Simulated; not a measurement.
Computed order of ionisation of tin. At each step one electron was removed from each of the four highest sub-shells of the ion before, moves of one valence electron (up to charge 6) and the configuration listed by NIST were tried, and the lowest configuration was kept. Level of theory: scalar-relativistic Kohn-Sham, PBE, spin-polarised, spherical densities, finite nucleus; Fermi nuclear charge, rms radius of each element as measured or else 0.836 A^(1/3) + 0.57 fm (a radial shooting solver on a logarithmic mesh with Libxc functionals). Open shells are filled with parallel spins first.

species,lowest configuration found,NIST configuration,margin to the next tried (eV),IE (eV),NIST IE (eV),kind
Sn,[Kr] 4d10 5s2 5p2,same,5.113,7.309,7.344,exp.
Sn+,[Kr] 4d10 5s2 5p1,same,6.114,14.158,14.633,exp.
Sn2+,[Kr] 4d10 5s2,same,7.438,30.692,30.506,exp.
Sn3+,[Kr] 4d10 5s1,same,9.232,41.402,40.74,exp.
Sn4+,[Kr] 4d10,same,22.159,76.804,77.03,exp.
Sn5+,[Kr] 4d9,same,26.991,95.710,94,theory
Sn6+,[Kr] 4d8,same,31.945,115.50,113,theory
Sn7+,[Kr] 4d7,same,67.419,136.07,135,theory
Sn8+,[Kr] 4d6,same,68.411,157.33,156,theory
Sn9+,[Kr] 4d5,same,69.380,185.82,184,theory
Sn10+,[Kr] 4d4,same,63.668,209.26,208,theory
Sn11+,[Kr] 4d3,same,65.575,233.35,232,theory
Sn12+,[Kr] 4d2,same,67.587,258.03,258,theory
Sn13+,[Kr] 4d1,same,69.730,283.24,282,theory

Reference values: NIST Atomic Spectra Database (exp. = measured, semi-emp. = semi-empirical, theory = theoretical value adopted there). Open shells are spherical and high-spin; term and fine-structure splittings are not resolved. Spin-orbit splitting is averaged out at the scalar-relativistic level.

Time and hardware: 15 timed runs behind this took 0.14 to 3.1 s of wall time each (median 0.16 s), on one thread (processor not recorded).
